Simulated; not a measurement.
Reactions of `OC[S][GeH3]`.

Gas-phase electronic energies from the program, PBE0-D4/def2-TZVP geometries. CBS: MP2 limit from def2 TZ/QZ plus the TZ coupled-cluster correction, frozen cores. This one scheme is used for every species. Functionals use def2-TZVPP. For Ge outer-core shells are correlated without core-valence functions, which leaves a few kJ/mol of doubt a bond. Scalar relativity is left out up to krypton. Each species was taken in one conformer, which may not be the lowest.

```
                                                                             reaction  PBE0-D4 (kJ/mol)
                             `OC[S][GeH3]` + `C[SiH2]N` → `C[SiH2][NH][GeH3]` + `OCS`                47
                         `OC[S][GeH3]` + `N[SiH](F)F` → `F[SiH](F)[NH][GeH3]` + `OCS`                47
                      `OC[S][GeH3]` + `CCN[SiH2]Cl` → `CC[N]([GeH3])[SiH2]Cl` + `OCS`                50
                                            `OC[S][GeH3]` + NH₃ → `NC[S][GeH3]` + H₂O               -16
`OC[S][GeH3]` + `[GeH3][GeH2][GeH2][GeH3]` → `[GeH3][GeH2][GeH2][GeH2][GeH3]` + `OCS`                 8
                               `OC[S][GeH3]` + `NC(=O)S` → `O=C(S)[NH][GeH3]` + `OCS`                33
                          `OC[S][GeH3]` + `F[SiH](F)S` → `F[SiH](F)[S][GeH3]` + `OCS`                -3
                                       `OC[S][GeH3]` + CH₃NH₂ → `CNCO` + `[SH][GeH3]`                -8
                                       `OC[S][GeH3]` + `OBS` → `OBSCO` + `[SH][GeH3]`                -5
```

(1) Give the CCSD(T)/CBS values in the same order. (Best estimate.)

Largest T1 diagnostic: 0.015, for `NC(=O)S`.

Results:

(1) The calculation gave: 39, 40, 39, -20, 8, 23, -4, -7, -5 kJ/mol.

Wall times of runs on species here (3 to 17 atoms): PBE0-D4/def2-TZVPP single point (22 runs), 0.2 to 12 s each on 2 to 6 threads, plus one NVIDIA H100 GPU for 3 of the runs; PBE0-D4/def2-TZVP vibrational analysis (17 runs), 0.8 s to 3.6 min each on 2 to 4 threads, plus one NVIDIA H100 GPU for 2 of the runs. They ran on various AMD EPYC, Arm Neoverse and Intel Xeon processors (where recorded). Some hosts and some GPUs were shared, and the program was a development build.
